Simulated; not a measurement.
The same path of BrGaH₄O₃ (9 atoms, charge 0, multiplicity 1) was run twice with different band settings. Lost on the way: Ga1–Br2, H5–O6. Made: Br2–H5.

The calculation used an electronic-structure code, RKS BHLYP-D4/def2-SVP.

Relaxed end points:

```xyz
9
Properties=species:S:1:pos:R:3
Ga -0.165 -0.167 -0.476
Br 1.076 -2.011 -1.129
O -0.301 1.204 -1.589
O -1.472 -0.386 0.727
H 1.675 -0.272 1.365
O 0.983 0.361 1.162
H 0.267 1.192 -2.354
H -2.365 -0.204 0.451
H 0.302 0.284 1.842
```

```xyz
9
Properties=species:S:1:pos:R:3
Ga -0.493 0.383 -0.015
Br 1.767 -2.023 -0.603
O -0.443 0.997 -1.660
O -1.972 -0.221 0.720
H 1.780 -0.943 0.356
O 0.930 0.501 1.065
H 0.419 1.218 -2.003
H -2.727 -0.309 0.144
H 0.739 0.397 1.996
```

Common settings: movable images 7; spring 5.0 eV/Å²; start path through a guess of the saddle point; force threshold 0.05 eV/Å; iteration limit 60; end points relaxed.

| run | climbing image | optimiser |
| --- | --- | --- |
| 1 | yes | quadratic models (default) |
| 2 | from the first iteration | fire |

(1) What does each run give, and how far can it be trusted?

## Answers

(1) Run 1: converged after 10 iterations, highest image 1.451 eV above the first end. A vibrational analysis at the climbing image gives one clearly imaginary mode, 198i cm⁻¹: a first-order saddle point.
Run 2: converged after 33 iterations, highest image 1.458 eV above the first end. The order of the point at the top wasn't checked.
The orbitals stay closed-shell, which can raise the energy where a bond breaks towards radicals; this wasn't checked here.

Wall-clock times: BHLYP-D4/def2-SVP relaxation (2 runs, 9 atoms), 33 to 68 s each; BHLYP-D4/def2-SVP vibrational analysis, 2.5 min; BHLYP-D4/def2-SVP path search (2 runs, 9 atoms), 5.3 to 15 min each. They ran on 4 threads of Arm Neoverse N1. Launch command: `dft run input.yaml --threads 4 --pin off --max-ram 5120MiB --backend cpu --events-out ev --progress --plain --runs-dir out`. The times give a sense of scale, and aren't a controlled comparison. The hosts were shared, and the program was a development build.
